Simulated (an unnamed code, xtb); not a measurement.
Species: diselenium, Se2 (charge 0, triplet). SMILES: [Se]=[Se]

Atoms: Se1, Se2. Bonds: Se1-Se2.

Optimised bond lengths (Å) and angles (degrees) at several levels: GFN1-xTB with xtb; SVWN5/def2-TZVP with the unnamed code; PBE/def2-TZVP with the unnamed code.

| coordinate | GFN1-xTB | SVWN5/def2-TZVP | PBE/def2-TZVP |
|---|---|---|---|
| Se1-Se2 | 2.170 | ? | 2.195 |

**Question.** Fill in the missing entries.

**Answer.** 
- Se1-Se2, SVWN5/def2-TZVP: 2.170
